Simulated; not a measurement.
Values are calculated unless marked as measured or tabulated.
As21+, 12 electrons, occupied as [Ne] 3s2 (the NIST ground configuration). Level of theory: scalar-relativistic Kohn-Sham, r2SCAN, spin-polarised, spherical densities, finite nucleus; meta-GGA in the generalised Kohn-Sham scheme; Fermi nuclear charge, rms radius 4.0968 fm (a radial shooting solver on a logarithmic mesh with Libxc functionals).

Normalised radial functions P(r) = r R(r), r in bohr:

```
   r/bohr * 2p, o 3s (the largest magnitude, 2.33, reaches the edge; | marks zero, & curves that meet)
 0.001703                             *o
 0.002365                             * o
 0.003309                             * o
 0.004593                             *  o
 0.006377                             *   o
 0.008923                             |*   o
  0.01239                             | *  o
   0.0172                             |  *  o
  0.02406                             |    *o
   0.0334                             |     o *
  0.04674                             |  o         *
  0.06489                           o |                 *
  0.09007                      o      |                       *
    0.126                  o          |                          *
    0.175                    o        |                        *
   0.2448                             |o                *
   0.3399                             |        *   o
   0.4718                             |  *               o
   0.6603                             *            o
   0.9166                             *    o
    1.272                             *o
```

2p: eigenvalue -2189.0 eV, 0 radial nodes, <r> = 0.174 bohr, 90 % of the charge inside 0.282 bohr. 3s: eigenvalue -891.95 eV, 2 radial nodes at r = 0.0584, 0.240 bohr, <r> = 0.499 bohr, 90 % of the charge inside 0.723 bohr.

The run behind this needed 0.09 s of wall time on one thread (processor not recorded).
